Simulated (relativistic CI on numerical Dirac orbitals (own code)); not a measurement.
**Inner-shell lines of Ni16+**

Method of calculation: Dirac-Coulomb-Breit CI, separate exchange-only KLI orbitals for each configuration, model QED, valence Slater integrals scaled by 0.85 (own radial code, finite nucleus).

Configurations in the expansion (outside the closed core 2s2 2p6): 1s2 3s2, 1s 3s2 3p, 1s 3s2 4p, 1s 3s 3p 4p, 1s2 3s 3p, 1s 3s 3p2. Levels of other configurations are missing.

The table holds the strongest lines. The upper levels have an inner-shell vacancy. Auger decay, open to those above the ionisation limit, is not computed, and radiative decays to configurations outside the model are missing too. Absolute energies can be off by a few tenths of a per cent, so close lines can change order. LS names give the leading component, which can be well under half, for lower levels too. Brackets number the levels in order of energy.

| λ (Å) | Upper | Lower | A (s⁻¹) | gA (s⁻¹) |
| --- | --- | --- | --- | --- |
| 1.47855 | 1s 3s 3p2 1D_2 [19] | 1s2 3s 3p 1P°_1 [5] | 4.19e+13 | 2.10e+14 |
| 1.47831 | 1s 3s 3p2 3P_1 [14] | 1s2 3s 3p 3P°_2 [4] | 4.94e+13 | 1.48e+14 |
| 1.47811 | 1s 3s 3p2 3P_0 [13] | 1s2 3s 3p 3P°_1 [3] | 1.36e+14 | 1.36e+14 |
| 1.47794 | 1s 3s 3p2 3P_2 [15] | 1s2 3s 3p 3P°_2 [4] | 8.72e+13 | 4.36e+14 |
| 1.47786 | 1s 3s 3p2 3P_1 [14] | 1s2 3s 3p 3P°_1 [3] | 3.37e+13 | 1.01e+14 |
| 1.47768 | 1s 3s 3p2 3P_1 [14] | 1s2 3s 3p 3P°_0 [2] | 5.77e+13 | 1.73e+14 |
| 1.47749 | 1s 3s 3p2 3P_2 [15] | 1s2 3s 3p 3P°_1 [3] | 5.27e+13 | 2.64e+14 |
| 1.47717 | 1s 3s2 3p 1P°_1 [9] | 1s2 3s2 1S_0 [1] | 1.05e+14 | 3.14e+14 |
| 1.47701 | 1s 3s 3p2 3D_2 [17] | 1s2 3s 3p 3P°_2 [4] | 2.68e+13 | 1.34e+14 |
| 1.47701 | 1s 3s 3p2 3D_3 [18] | 1s2 3s 3p 3P°_2 [4] | 5.77e+13 | 4.04e+14 |
| 1.47686 | 1s 3s 3p2 1P_1 [25] | 1s2 3s 3p 1P°_1 [5] | 1.61e+14 | 4.82e+14 |
| 1.47656 | 1s 3s 3p2 3D_1 [16] | 1s2 3s 3p 3P°_1 [3] | 2.97e+13 | 8.90e+13 |
| 1.47655 | 1s 3s 3p2 3D_2 [17] | 1s2 3s 3p 3P°_1 [3] | 2.98e+13 | 1.49e+14 |
| 1.47638 | 1s 3s 3p2 3D_1 [16] | 1s2 3s 3p 3P°_0 [2] | 2.67e+13 | 8.01e+13 |
| 1.47506 | 1s 3s 3p2 3P_1 [22] | 1s2 3s 3p 3P°_2 [4] | 2.62e+13 | 7.86e+13 |
| 1.43304 | 1s 3s 3p 4p 3D_2 [43] | 1s2 3s 3p 3P°_2 [4] | 1.59e+13 | 7.96e+13 |
| 1.43283 | 1s 3s 3p 4p 3D_3 [45] | 1s2 3s 3p 3P°_2 [4] | 2.91e+13 | 2.04e+14 |
| 1.43261 | 1s 3s 3p 4p 1P_1 [62] | 1s2 3s 3p 1P°_1 [5] | 3.10e+13 | 9.29e+13 |
| 1.43257 | 1s 3s 3p 4p 1D_2 [63] | 1s2 3s 3p 1P°_1 [5] | 3.14e+13 | 1.57e+14 |
| 1.43222 | 1s 3s2 4p 1P°_1 [29] | 1s2 3s2 1S_0 [1] | 3.39e+13 | 1.02e+14 |

Run time: the run behind this needed 0.34 s of wall time on one thread (processor not recorded).
